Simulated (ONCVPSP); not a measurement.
**nickel ONCV: all-electron and pseudo phase curves**

| Item | Value |
| --- | --- |
| Element | nickel (Ni) |
| Generator | ONCVPSP 4.0.1 |
| Type | optimised norm-conserving Vanderbilt (ONCV) |
| Functional | LDA (Perdew-Wang 92) |
| Relativity | scalar-relativistic |
| Frozen core | [Ar] |
| Valence charge | 10 |
| Reference configuration | 3d8 4s1.5 (charge +0.5) |
| Partial waves | 4s: rc 2.10 bohr, ncon 3, nbas 6, qcut 3.6 1/bohr, 1 projector; p scattering state at 0.07 Ha: rc 1.85 bohr, ncon 4, nbas 8, qcut 4.7 1/bohr, 2 projectors, debl 2.5 Ha; 3d: rc 1.25 bohr, ncon 4, nbas 9, qcut 10 1/bohr, 2 projectors, debl 3.7 Ha |
| Local potential | polynomial inside 0.95 bohr (lpopt 5, dvloc0 -1 Ha) |
| Core correction | none |

The phase is arctan(r·R′/R) of the radial function R(r), unwrapped; energies in Ha, scanned from -2 to 5 Ha. A pole is an energy at which the radial function vanishes at the test radius. The pseudo phase is shifted by a multiple of π to meet the all-electron one at the reference energy, and phase errors are pseudo minus all-electron; the curves can meet again beyond the range given. Levels narrower than the energy grid can be missing from the lists of poles.

```
channel  radius (bohr)  reference energy (Ha)  poles, all-electron  poles, pseudo  unbroken range about the reference energy with phases within 0.05 rad  phase error 1 Ha above the reference energy (rad)
      s           2.13                  -0.35                 1.34     1.15, 4.50                                                              below 1.4                                             -0.014
      p           1.88                   0.07                 3.11           3.17                                                              below 4.9                                             -0.006
      d           1.27                  -0.50                 0.50           0.50                                                        the whole range                                             +0.000
```

Note: ghosts flagged at negative energy: s at -169.0 eV; GHOST(+) flagged for p at 72.6 eV. A true bound ghost makes a file unfit for plane-wave use.

Phases in the p channel:

```csv
E (Ha),all-electron,pseudo
-1.98,1.240,1.193
-1.80,1.206,1.167
-1.62,1.169,1.137
-1.44,1.128,1.100
-1.26,1.078,1.055
-1.08,1.018,0.998
-0.90,0.941,0.924
-0.72,0.841,0.827
-0.54,0.706,0.695
-0.36,0.521,0.514
-0.18,0.272,0.270
0.00,-0.035,-0.035
0.18,-0.357,-0.357
0.36,-0.636,-0.638
0.54,-0.850,-0.855
0.72,-1.007,-1.012
0.90,-1.122,-1.128
1.08,-1.209,-1.214
1.26,-1.276,-1.281
1.44,-1.329,-1.334
1.62,-1.372,-1.376
1.80,-1.408,-1.412
1.98,-1.439,-1.442
2.16,-1.466,-1.468
2.34,-1.490,-1.491
2.52,-1.511,-1.511
2.70,-1.531,-1.527
2.88,-1.549,-1.546
3.06,-1.566,-1.562
3.24,-1.583,-1.577
3.42,-1.599,-1.591
3.60,-1.615,-1.605
3.78,-1.632,-1.619
3.96,-1.649,-1.632
4.14,-1.667,-1.646
4.32,-1.685,-1.661
4.50,-1.706,-1.676
4.68,-1.729,-1.692
4.86,-1.756,-1.710
```

The ONCVPSP run behind this needed 2.5 s on one thread (processor not recorded).
